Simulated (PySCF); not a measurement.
Compound: SiEtMe3, C5H14Si.
InChI=1S/C5H14Si/c1-5-6(2,3)4/h5H2,1-4H3

The closed-shell ground state was solved at several levels (PySCF, density fitting, gas phase, non-relativistic). Isolated species at its PBE0-D3(BJ)/def2-SVP geometry, gas phase.

| level | basis functions | HOMO (eV) | LUMO (eV) | gap (eV) | dipole (D) |
| --- | --- | --- | --- | --- | --- |
| PBE0/pcSseg-1 | 179 | -7.86 | 1.07 | 8.93 | 0.05 |
| CAM-B3LYP/def2-SVPD | 236 | -9.21 | 1.14 | 10.35 | 0.08 |

(1) Estimate the row for B3LYP/pcSseg-1, a basis of 179 functions; the other rows only guide the guess.

(2) Over all these levels, which gives the widest orbital gap and which the narrowest?

(3) How far do the dipole and the HOMO energy spread over the levels?

Results:

(1) HOMO -7.66 eV, LUMO 0.74 eV, gap 8.40 eV, dipole 0.05 D.

(2) CAM-B3LYP/def2-SVPD (range-separated hybrid) has the widest, 10.35 eV, and B3LYP/pcSseg-1 (global hybrid, 20 % exact exchange) the narrowest, 8.40 eV. Functional and basis both differ between the two, so the spread mixes both effects.

(3) The dipole runs from 0.05 to 0.08 D (mean 0.06 D) and the HOMO from -9.21 to -7.66 eV.

Wall times with 20 atoms in the input: B3LYP/pcSseg-1 NMR shielding, 59 s; PBE0/pcSseg-1 NMR shielding, 96 s; TDDFT CAM-B3LYP/def2-SVPD, 2.7 min. They ran on one thread of Intel Xeon at 2.5 GHz. The times give a sense of scale, and aren't a controlled comparison. The hosts were shared with other jobs.
